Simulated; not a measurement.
Consider the redistribution: `[F][Zr]([F])([Cl])[Cl]` + `C[Se][Zr]([OH])([OH])[OH]` → `C[Se][Zr]([F])([F])[Cl]` + `[OH][Zr]([OH])([OH])[Cl]`.

Calculated with an electronic-structure code (gas phase, PBE0-D4/def2-TZVP geometries, no zero-point term in ΔE). CCSD(T)/CBS is the MP2 limit (def2-TZVPP, def2-QZVPP) plus CCSD(T) − MP2 in def2-TZVPP, frozen cores. Functionals use def2-TZVPP. B3LYP here is the variant with VWN-RPA as its local correlation; programs differ in this. def2 core potentials past Kr. For Se, Zr outer-core shells are correlated without core-valence functions, which leaves a few kJ/mol of doubt a bond. Scalar relativity is left out up to krypton. One conformer a species, not always the lowest. Close contacts that the SMILES don't draw, and that count in the energies: H···Zr 2.72 Å in `C[Se][Zr]([F])([F])[Cl]`.

Q: Is it downhill or uphill in electronic energy at CCSD(T)/CBS, and by how much? (Estimate.)

A: the program gave: Downhill: ΔE = -12.1 kJ/mol.

Q: What do these levels give: CAM-B3LYP-D4, B3LYP, r2SCANh, HF/def2-SVP, MP2/def2-TZVPP, MP2/CBS(def2)? (Estimate.)

A: the program gave: CAM-B3LYP-D4 -10.0, B3LYP -8.5, r2SCANh -11.9, HF/def2-SVP -8.9, MP2/def2-TZVPP -13.9, MP2/CBS(def2) -13.8 kJ/mol.

Largest T1 diagnostic among the species: 0.017.

Leaving LDA and LC-ωPBE aside and taking each functional with its dispersion term where it has one, the values, not all of them listed here, spread over 3.7 kJ/mol, from PBE-QIDH to BLYP-D4. LDA lies −5.2 kJ/mol from PBE without D4. In def2-TZVPP, CCSD(T) changes the Hartree–Fock value by −5.7 kJ/mol (the triples alone add −0.8 kJ/mol) and MP2 changes it by −7.4 kJ/mol.

Wall-clock times of runs on species here (5 to 12 atoms): BLYP-D4/def2-TZVPP single point (4 runs), 2.2 to 5.5 s each on 2 to 4 threads, plus one NVIDIA H100 GPU for 2 of the runs; PBE0-D4/def2-TZVP vibrational analysis (4 runs), 24 s to 3.1 min each on 2 to 4 threads, plus one NVIDIA H100 GPU for 2 of the runs. They ran on AMD EPYC 7R13 or Arm Neoverse N1 (where recorded). Some hosts and some GPUs were shared with other jobs. The program was a development build.
